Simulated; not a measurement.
Values are calculated unless marked as measured or tabulated.
Es22+, configuration [Xe] 4f14 5d9 (the NIST ground configuration).

Level of theory: scalar-relativistic Kohn-Sham, LDA (Slater exchange, Perdew-Wang correlation), spin-polarised, spherical densities, point nucleus; open shells are filled with parallel spins first (spin-orbit coupling, left out, can overturn this in heavy ions) (a radial shooting solver on a logarithmic mesh with Libxc functionals).

Energy parts (eV):
total: -915676.44
kinetic: 1119243.69
electron-nucleus: -2317098.38
Hartree: 295873.43
exchange-correlation: -13695.18

Orbitals (lengths in bohr, moments of r in powers of bohr):
orbital  occ.  eigenvalue (eV)      <r^2>
1s up       1        -139792.2  0.0002105
1s down     1        -139792.2  0.0002105
2s up       1        -27319.11   0.003116
2s down     1        -27318.81   0.003116
2p up       3        -22114.42   0.002918
2p down     3        -22114.15   0.002918
3s up       1        -7438.620    0.02000
3s down     1        -7438.449    0.02000
3p up       3        -6019.858    0.02219
3p down     3        -6019.679    0.02219
3d up       5        -4936.553    0.01860
3d down     5        -4936.309    0.01860
4s up       1        -2343.405    0.09055
4s down     1        -2343.110    0.09055
4p up       3        -1880.435     0.1080
4p down     3        -1880.141     0.1080
4d up       5        -1467.373     0.1164
4d down     5        -1467.035     0.1163
4f up       7        -1048.407     0.1094
4f down     7        -1048.065     0.1093
5s up       1        -907.5492     0.3545
5s down     1        -906.4493     0.3543
5p up       3        -751.8951     0.4407
5p down     3        -750.6765     0.4406
5d up       5        -600.5127     0.5404
5d down     4        -599.2752     0.5406
6s up       0        -465.0495      1.133
6s down     0        -464.2741      1.135
6p up       0        -403.2433      1.388
6p down     0        -402.6155      1.391

The highest occupied level is 5d down at -599.28 eV. The density falls to 0.001 e/bohr^3 at r = 1.66 bohr.

Time and hardware: the calculation behind this needed 0.32 s (wall time) on one thread (processor not recorded).
